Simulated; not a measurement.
Input: A basis named .json is the Basis Set Exchange file of that set.

Input:
```yaml
crystal:
  periodic: [false, false, false]
  atoms:
    - {symbol: F, position_ang: [-1.90484661, -1.05629693, 0.00370976]}
    - {symbol: C, position_ang: [-1.21809705, 0.00093282, -0.01148083]}
    - {symbol: F, position_ang: [-1.90281836, 1.05921285, -0.03959781]}
    - {symbol: I, position_ang: [0.78448240, -0.00060076, 0.00739391]}
basis:
  gaussian:
    orbitals: def2-QZVPP.json
hamiltonian:
  xc: pbe
total_charge: 1
magnetization: {spin_polarized: false}
correlation: {method: rpa, electrons: outside_noble_gas}
```

**Question.** What final total energy does it print?

**Answer.** -534.42383 Eh (RPA@PBE/def2-QZVPP). The basis has 253 functions.
